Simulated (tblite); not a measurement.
Calculated harmonic vibrations of the isolated species, GFN2-xTB (tblite), most abundant isotopes, no scaling. Errors from tens to a few hundred cm⁻¹ against measured bands are possible. Modes of hydrogen on phosphorus and silicon can be 10 to 20 % off. One conformer each. Thermal functions are those of the rigid rotor and harmonic oscillator, without mixing of conformers.

Problem. Order these by their ideal-gas entropy at 298.15 K and 1 bar, highest first (J/(mol K)).
A. `Cl[C@@](C)([C@@](C)(CC)[SiH3])F`
B. `P[SiH]1P[SiH2]P1`
C. `C=C[C@@H]1C[Si@@H](Cl)CCO1`
D. `CC[C@@H](F)C[C@@H](C)[SiH2]Cl`

Solution. D (468.6), A (447.3), C (425.7), B (411.3).

```csv
SMILES,atoms,mass (u),symmetry number,modes under 300 cm⁻¹,ZPE (kJ/mol),S translation (J/(mol K)),S rotation,S vibration,S,Cp
CC[C@@H](F)C[C@@H](C)[SiH2]Cl,23,168.05,1,11,491.2,172.8,128.4,167.4,468.6,193.7
CC[C@@](C)([SiH3])[C@@](C)(F)Cl,23,168.05,1,11,480.4,172.8,125.3,149.2,447.3,203.8
C=C[C@@H]1C[Si@@H](Cl)CCO1,20,162.03,1,7,409.8,172.3,126.7,126.7,425.7,170.7
P[SiH]1P[SiH2]P1,12,155.93,1,5,163.4,171.8,123.2,116.3,411.3,154.2
```

Entropies and Cp are for 298.15 K and 1 bar.

Time and hardware: 3 of the runs behind this (GFN2-xTB harmonic vibrations; inputs of 20 to 23 atoms) took 1.8 to 2 s of wall time each, on one thread of Arm Neoverse N1. The hosts were shared with other jobs.
